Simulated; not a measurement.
Computed with an electronic-structure code on PBE0-D4/def2-TZVP structures; ΔE is electronic, products minus reactants. CCSD(T)/CBS adds triple-zeta CCSD(T) − MP2 to the extrapolated MP2 energy (def2 sets, frozen cores). This one scheme is used for every species. DFT in def2-TZVPP. Each species was taken in one conformer, which may not be the lowest.

Reaction (ligand exchange at a B–C bond): `FB(F)C(F)(F)F` + NH₃ → `NB(F)F` + trifluoromethane

```csv
species,r2SCANh-D4 energy (Eh)
`FB(F)C(F)(F)F`,-562.28128
NH₃,-56.54572
`NB(F)F`,-280.65044
`FC(F)F`,-338.23286
```

**Question.** Work out ΔE.

**Answer.** ΔE = (-280.65044) + (-338.23286) − (-562.28128) − (-56.54572) = -0.05630 Eh = -147.8 kJ/mol. CCSD(T)/CBS gives -144.9 kJ/mol.

Largest T1 diagnostic among the species: 0.013.

From BLYP to BHLYP (50 % exact exchange), in def2-TZVPP and without D4, ΔE moves by −16.0 kJ/mol. Leaving LDA and LC-ωPBE aside and taking each functional with its dispersion term where it has one, the values, not all of them listed here, spread over 20.4 kJ/mol, from BHLYP-D4 to revPBE-D4. LDA lies −6.9 kJ/mol from PBE without D4.

Wall-clock times of runs on species here (4 to 7 atoms): LC-wPBE/def2-TZVPP single point (3 runs), 0.7 to 1.7 s each; PBE0-D4/def2-TZVP vibrational analysis (4 runs), 7.5 to 85 s each. They ran on 2 to 4 threads of AMD EPYC 7R13 or Arm Neoverse V2 (where recorded). Some hosts were shared, so the times are rough. The program was a development build.
